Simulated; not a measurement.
Values are calculated unless marked as measured or tabulated.
Polarisability of the francium ion Fr2+, [Hg] 6p5, at imaginary frequency. Code: a radial shooting solver on a logarithmic mesh with Libxc functionals. Model: scalar-relativistic Kohn-Sham, LB94 model potential, spin-polarised, spherical densities, finite nucleus; open shells are filled with parallel spins first (spin-orbit coupling, left out, can overturn this in heavy ions); Fermi nuclear charge, rms radius 5.6951 fm. Response by self-consistent Sternheimer equations with the Hartree and adiabatic LDA kernel, the relativistic mass of each level held fixed and spin-orbit coupling left out.

| w (hartree) | alpha1(iw) (bohr^3) |
|---|---|
| 0.00266 | 14.35 |
| 0.0143 | 14.34 |
| 0.0360 | 14.31 |
| 0.0697 | 14.21 |
| 0.118 | 13.97 |
| 0.186 | 13.46 |
| 0.280 | 12.50 |
| 0.413 | 10.93 |
| 0.605 | 8.747 |
| 0.892 | 6.282 |
| 1.35 | 4.035 |
| 2.12 | 2.330 |
| 3.59 | 1.167 |
| 6.94 | 0.4434 |
| 17.5 | 0.1042 |

Static values: alpha1 = 14.35 bohr^3 (2.126 angstrom^3; uncoupled 23.94). C6 = 125.2, triple-dipole C9 = 1275 atomic units. One-pole (London) frequency 4 C6 / (3 alpha1^2) = 0.811 hartree, against 1.198 for minus the highest occupied eigenvalue.

Time and hardware: the run behind this took 3.7 s of wall time on one thread (processor not recorded).
